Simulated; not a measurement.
A CCSD(T) single point on CH$_{6}$B$_{2}$S, SMILES `BCBS`.

```yaml
crystal:
  periodic: [false, false, false]
  atoms:
    - {symbol: B, position_ang: [-0.769144, 1.248277, -0.113000]}
    - {symbol: C, position_ang: [-0.368077, -0.033360, 0.662377]}
    - {symbol: B, position_ang: [1.018975, -0.434946, 0.058780]}
    - {symbol: S, position_ang: [1.267192, -1.728429, -1.135723]}
    - {symbol: H, position_ang: [-1.614677, 1.215907, -0.959773]}
    - {symbol: H, position_ang: [-0.201200, 2.281459, 0.094296]}
    - {symbol: H, position_ang: [-0.161504, 0.237809, 1.706035]}
    - {symbol: H, position_ang: [-1.104274, -0.835599, 0.596347]}
    - {symbol: H, position_ang: [2.019685, 0.153028, 0.342578]}
    - {symbol: H, position_ang: [-0.003776, -2.155345, -1.248919]}
basis:
  gaussian: {orbitals: def2-TZVPP}
correlation: {method: ccsd_t}
output: {orbitals: {seedname: orbitals}}
```

```sh
$ dft run in.yaml --threads 2 --pin off --events-out ev --progress --plain --max-ram 4352MiB
```

The program prints (abridged):

```
Functional definition: HF
1261 factors; integrals over basis functions are off by at most 1.2e-3 eV
mean field evaluation 1: about -13284.8210 eV, gradient 3.0e1 eV
mean field evaluation 2: about -13284.9814 eV, gradient 3.0e1 eV
mean field evaluation 4: about -13287.7685 eV, gradient 3.4e0 eV
mean field evaluation 8: about -13287.8221 eV, gradient 2.5e-1 eV
mean field -13287.82261286 eV, -488.3184742128 hartree, gradient 7.6e-6 eV, S^2 0.000000; 0 other end points of the search recorded, 0 dependent functions left out
8 core orbitals not correlated: weight in the atoms' cores, before any rotation towards them, 1.000 or more for the frozen orbitals, at most 0.000 for the correlated occupied ones
reference -13287.82261286 eV, -488.3184742128 hartree; 11, 11 occupied and 200, 200 virtual orbitals, 1261 factors
second order -15.12768636 eV of doubles, -0.00000000 eV of singles
cycle   1  -16.08230977 eV  change   -9.5e-1 eV  update   8.9e-2
cycle   2  -16.51210774 eV  change   -4.3e-1 eV  update   2.6e-2
cycle   3  -16.58336859 eV  change   -7.1e-2 eV  update   1.4e-2
cycle   4  -16.57677693 eV  change    6.6e-3 eV  update   4.7e-3
cycle   5  -16.57508177 eV  change    1.7e-3 eV  update   2.2e-3
cycle   6  -16.57500672 eV  change    7.5e-5 eV  update   7.1e-4
cycle   7  -16.57499354 eV  change    1.3e-5 eV  update   2.6e-4
cycle   8  -16.57505726 eV  change   -6.4e-5 eV  update   9.7e-5
cycle   9  -16.57508001 eV  change   -2.3e-5 eV  update   3.7e-5
cycle  10  -16.57506496 eV  change    1.5e-5 eV  update   1.7e-5
perturbative correction -0.69207656 eV, -0.0254333446 hartree
Total energy: -13305.08975438 eV, -488.9530299597 hartree
```

Run time 2.2 min (2 threads of an Intel Xeon on a shared host); peak host memory 3.3 GiB.

Correlation energy per correlated electron: -0.785 eV. T1 diagnostic: 0.0137.
